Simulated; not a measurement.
Calculated with an electronic-structure code (gas phase, PBE0-D4/def2-TZVP geometries, no zero-point term in ΔE). CCSD(T)/CBS adds triple-zeta CCSD(T) − MP2 to the extrapolated MP2 energy (def2 sets, frozen cores). This one scheme is used for every species. Each species was taken in one conformer, which may not be the lowest.

`C[O][Al]([F])[SH]` + NH₃ → `[NH2][Al]([F])[SH]` + CH₃OH  (ligand exchange at the Al–O bond)

`C[O][Al]([F])[SH]`:

Cartesian coordinates in Å:
```
C 0.215 -1.743 -0.399
O 0.146 -0.570 0.360
Al -0.145 1.056 0.153
F -0.481 1.694 -1.327
S -0.076 2.352 1.880
H 0.016 -1.564 -1.462
H 1.210 -2.188 -0.306
H -0.517 -2.468 -0.031
H -0.367 3.432 1.133
```

NH₃:

Z-matrix (Å, degrees):
```
N
H 1 1.013
H 1 1.013 2 107.1
H 1 1.013 2 107.1 3 -114.5
```

`[NH2][Al]([F])[SH]`:

Z-matrix (Å, degrees):
```
N
Al 1 1.752
H 1 1.007 2 124.5
H 1 1.006 2 124.8 3 -180.0
F 2 1.648 1 119.4 3 -0.1
S 2 2.172 1 121.8 3 179.9
H 6 1.345 2 91.8 1 179.9
```

CH₃OH:

Z-matrix (Å, degrees):
```
C
O 1 1.409
H 1 1.097 2 112.4
H 1 1.090 2 107.0 3 -118.5
H 1 1.097 2 112.4 3 123.0
H 2 0.959 1 108.5 3 -61.6
```

| level | ΔE (kJ/mol) |
| --- | --- |
| HF/def2-TZVPP | 44.3 |
| CCSD/def2-TZVPP | 42.6 |

Task: What does CCSD(T)/CBS give? (Best estimate.)

Result: The calculation gave: +41.3 kJ/mol. The listed levels differ from it by 3.0, 1.3 kJ/mol.

Largest T1 diagnostic among the species: 0.012.

CCSD(T)/CBS has its own doubt, a few kJ/mol and more with outer-core shells, so smaller differences from it don't rank the levels.

Wall-clock times of runs on species here (4 to 9 atoms): PBE0-D4/def2-TZVPP single point (4 runs), 0.46 to 4.1 s each; PBE0-D4/def2-TZVP vibrational analysis (3 runs), 7.5 to 86 s each. They ran on 2 threads of AMD EPYC 7R13 (where recorded). Some hosts were shared with other jobs. The program was a development build.
